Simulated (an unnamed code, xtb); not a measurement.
**Relative energy of two isomers of C4H7NSe**

Structure a: `C[C@H](C#N)C[SeH]`, a singlet. Structure b: `N#CCCC[SeH]`, a singlet. Both are isolated molecules in the gas phase, relaxed with B3LYP-D3(BJ)/def2-SVP, each in the lowest conformer that the search found.

Estimate E(b) − E(a) at the level CCSD(T)/def2-SVP + ΔMP2/def2-TZVPP.

Too close to call at this level: CCSD(T)/def2-SVP + ΔMP2/def2-TZVPP gives E(b) − E(a) = −0.59 kJ/mol.

The same difference at several levels:

```
                             level               geometry  E(b) − E(a) (kJ/mol)  departure from the last row (kJ/mol)  job, with rough time for the two
                          GFN2-xTB               GFN2-xTB                   −1.17                                 −0.58                      optimisation
                         HF/STO-3G               GFN2-xTB                   −0.57                                 +0.02              single point, 0.44 s
                r2SCAN-D4/def2-SVP               GFN2-xTB                   −4.20                                 −3.61               single point, 4.2 s
             B3LYP-D3(BJ)/def2-SVP  B3LYP-D3(BJ)/def2-SVP                   −3.43                                 −2.84                optimisation, 42 s
                       HF/def2-SVP  B3LYP-D3(BJ)/def2-SVP                   −3.97                                 −3.38           part of the CCSD(T) run
                      MP2/def2-SVP  B3LYP-D3(BJ)/def2-SVP                   +1.80                                 +2.39           part of the CCSD(T) run
                  CCSD(T)/def2-SVP  B3LYP-D3(BJ)/def2-SVP                   +0.74                                 +1.33                      single point
CCSD(T)/def2-SVP + ΔMP2/def2-TZVPP  B3LYP-D3(BJ)/def2-SVP                   −0.59                                                      single point, 72 s
```

As drawn, both hold the same kinds of bond in the same numbers. Structure a has 1 methyl group, b 0.

The largest departure from CCSD(T)/def2-SVP + ΔMP2/def2-TZVPP is that of r2SCAN-D4/def2-SVP, 3.61 kJ/mol. The last row adds to CCSD(T) the change of the MP2 difference between the two basis sets, here −1.33 kJ/mol.

With thermal terms from frequencies at re-optimised GFN2-xTB minima (ideal gas, soft modes damped towards free rotors, one conformer each, 298.15 K, 1 atm): the zero-point term adds +1.06 kJ/mol; ΔH is −0.22 and ΔG +0.85 kJ/mol.

The correlated steps freeze 14 core orbitals; the filled d shell of Se is correlated, in a basis made for valence electrons. Mirror images aren't counted in ΔG. Programs: unnamed code, xtb 6.7.1; the last row on 4 threads of Arm Neoverse V1 on a shared host.
